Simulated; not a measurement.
U7+, configuration [Hg] 6p5 (the NIST ground configuration).

Calculated with a radial shooting solver on a logarithmic mesh with Libxc functionals: scalar-relativistic Kohn-Sham, PBE, spin-polarised, spherical densities, finite nucleus; open shells are filled with parallel spins first (spin-orbit coupling, left out, can overturn this in heavy ions); Fermi nuclear charge, rms radius 5.8571 fm.

Energy parts (hartree):
| part | energy |
|---|---|
| total | -27951.3656 |
| kinetic | 32827.6307 |
| electron-nucleus | -70426.7269 |
| Hartree | 10116.0065 |
| exchange-correlation | -468.2759 |

Orbitals (lengths in bohr, moments of r in powers of bohr; <r^-3> diverges for s and p1/2; r(90%) holds 90 % of the orbital's charge):
orbital  occ.  eigenvalue (hartree)      <r^2>  r(90%)  <r^-3>      <r>
1s up       1             -4263.351  0.0002620  0.0253       -  0.01366
1s down     1             -4263.349  0.0002620  0.0253       -  0.01366
2s up       1             -800.0312   0.003913  0.0896       -  0.05733
2s down     1             -800.0302   0.003913  0.0896       -  0.05733
2p up       3             -665.7638   0.003497  0.0874   47490  0.05340
2p down     3             -665.7622   0.003497  0.0874   47490  0.05340
3s up       1             -204.5950    0.02506   0.217       -   0.1479
3s down     1             -204.5937    0.02506   0.217       -   0.1479
3p up       3             -167.2954    0.02685   0.228   11520   0.1521
3p down     3             -167.2940    0.02685   0.228   11520   0.1521
3d up       5             -134.8056    0.02236   0.214    1280   0.1383
3d down     5             -134.8043    0.02236   0.214    1280   0.1383
4s up       1             -54.67798     0.1157   0.458       -   0.3203
4s down     1             -54.67595     0.1157   0.458       -   0.3203
4p up       3             -42.48146     0.1350   0.498    3029   0.3448
4p down     3             -42.47933     0.1350   0.498    3029   0.3448
4d up       5             -30.16705     0.1473   0.529   306.9   0.3579
4d down     5             -30.16470     0.1473   0.529   306.9   0.3579
4f up       7             -17.12056     0.1469   0.549   68.57   0.3542
4f down     7             -17.11811     0.1469   0.549   68.57   0.3542
5s up       1             -14.75246     0.4943   0.938       -   0.6653
5s down     1             -14.74731     0.4943   0.938       -   0.6653
5p up       3             -10.95809     0.6246    1.06   724.6   0.7466
5p down     3             -10.95311     0.6242    1.06   724.6   0.7464
5d up       5              -6.92827     0.8518    1.26   61.10   0.8676
5d down     5              -6.92073     0.8493    1.25   61.23   0.8665
5f up       0              -3.19411      1.626    1.80   7.823    1.185
5f down     0              -3.17414      1.612    1.79   7.920    1.179
6s up       1              -4.75098      2.111    1.93       -    1.380
6s down     1              -4.71850      2.105    1.93       -    1.377
6p up       3              -3.67698      2.836    2.24   159.9    1.599
6p down     2              -3.64055      2.842    2.25   160.2    1.600
7s up       0              -2.20260      7.404    3.57       -    2.588
7s down     0              -2.18695      7.450    3.58       -    2.597

The highest occupied level is 6p down at -99.064 eV. The spin density at the nucleus is -12.95 e/bohr^3 (1s -1.98, 2s 0.65, 3s 0.72, 4s 0.41, 5s 1.33, 6s -14.08). Spin moment in Bohr magnetons: 1. Summed over all electrons, <r^2> = 36.68 bohr^2, which gives a Langevin (diamagnetic) susceptibility term of -29.1 x 10^-6 cm^3/mol. The electron density at the nucleus is 6.766e+06 e/bohr^3 (large components only). For comparison, the ionisation energy in NIST's Atomic Spectra Database is 101 eV (theoretical). In exact Kohn-Sham theory the highest level is minus the ionisation energy, but local and semilocal functionals leave it too shallow, through self-interaction and a potential that decays too fast; potentials with the right tail come closer. The density falls to 0.001 e/bohr^3 at r = 3.08 bohr.

Cost: the run behind this took 0.32 s (wall time) on one thread (processor not recorded).
